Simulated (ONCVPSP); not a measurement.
## Cd (Z = 48): excitation energies, all-electron against ONCV

```
Element                 : cadmium
Generator               : ONCVPSP 4.0.1
Type                    : optimised norm-conserving Vanderbilt (ONCV)
Functional              : PBE
Relativity              : scalar-relativistic
Frozen core             : [Ar] 3d10 4s2
Valence charge          : 18
Reference configuration : 4p6 4d10 5s1.75 5p0.25
Partial waves           : 5s: rc 1.85 bohr, ncon 4, nbas 7, qcut 3.5 1/bohr, 2 projectors, debl 2 Ha; 4p+5p: rc 1.45 bohr, ncon 4, nbas 8, qcut 11.6 1/bohr, 2 projectors; 4d: rc 1.10 bohr, ncon 4, nbas 7, qcut 10.3 1/bohr, 2 projectors, debl 1 Ha
Local potential         : polynomial inside 1.00 bohr (lpopt 5, dvloc0 0 Ha)
Core correction         : none
```

Energies are relative to the spin-unpolarised reference configuration 4p6 4d10 5s1.75 5p0.25; without spin polarisation the order of configurations can differ from experiment. Not all tests gave a result: 1 of 4 tests not solved or not reliable.

| valence configuration | charge | ΔE all-electron (eV) | error AE − PS (meV) |
| --- | --- | --- | --- |
| 4p6 4d10 5s2 5p0 | 0 | -1.129 | -0.1 |
| 4p6 4d10 5s1 5p0 | +1 | 8.143 | -3.9 |
| 4p6 4d10 5s0 5p2 | 0 | 8.541 | -19 |

Levels in the configuration 4p6 4d10 5s1 5p0:

| level | all-electron (eV) | pseudo (eV) |
| --- | --- | --- |
| 4p | -75.820 | -75.779 |
| 4d | -20.510 | -20.491 |
| 5s | -13.058 | -13.066 |

Note: ghosts flagged at negative energy: s at -88.8 eV; GHOST(+) flagged for s at 173.9 eV. A true bound ghost makes a file unfit for plane-wave use.

The ONCVPSP run behind this needed 5.7 s of wall time on one thread (processor not recorded).
